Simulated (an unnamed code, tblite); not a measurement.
Cost and result up the ladder for [RuCp2]+ (C10H10Ru⁺) (21 atoms). The state is a doublet with charge 1. Geometry: r2SCAN-D4/def2-SVP.

Cartesian coordinates in Å:
```
Ru 0.0001 0.0003 -0.0002
C -0.4873 2.0950 0.6092
C -0.1808 1.3683 1.7979
C -1.1216 0.3025 1.9130
C -2.0178 0.3637 0.7935
C -1.6232 1.4806 -0.0187
H 0.0607 2.9626 0.2368
H 0.6371 1.5805 2.4878
H -1.1417 -0.4428 2.7104
H -2.8681 -0.2945 0.6110
H -2.1215 1.8213 -0.9270
C 0.1951 -1.3254 -1.8265
C 0.4459 -2.0841 -0.6436
C 1.5841 -1.5164 0.0255
C 2.0333 -0.3971 -0.7542
C 1.1716 -0.2887 -1.8952
H -0.6090 -1.4989 -2.5428
H -0.1348 -2.9446 -0.3063
H 2.0488 -1.8896 0.9389
H 2.8956 0.2337 -0.5354
H 1.2337 0.4736 -2.6743
```

The unnamed code on 4 threads of Intel Xeon on a shared host; xTB runs through tblite. Times are rough, summed over both states, and most runs start from the orbitals of an earlier one. PBE0-D4/def2-TZVP serves as the yardstick here, not as an exact answer. The other state is a triplet.

In the def2 sets Ru takes a core potential; there is no spin–orbit coupling. The xTB rows come from tblite. HOMO above LUMO, or a gap near zero within one spin, warns that the state may not be the lowest or that an electron is smeared out.

Raw xTB energies of ions are shifted by several eV, and xTB has no spin-polarisation term.

```
                         level  functions  vertical IE (eV)  difference from PBE0-D4/def2-TZVP (eV)                                     remarks
             PBE0-D4/def2-TZVP        410             12.74                                    0.00                                           –
PBE-D4/def2-TZVP (with forces)        410             12.77                                    0.03  gap within one spin near zero (+1 doublet)
           r2SCAN-D4/def2-TZVP        410             12.58                                   -0.16                                           –
                      GFN1-xTB         69             18.65                                    5.91                                           –
                      GFN2-xTB         59             17.84                                    5.10                                           –
```

Q: Estimate how long each takes.

A: PBE-D4/def2-TZVP (with forces) 55 s; r2SCAN-D4/def2-TZVP 2 min; PBE0-D4/def2-TZVP 5 min. On shared hardware such times vary by a factor of up to 3.
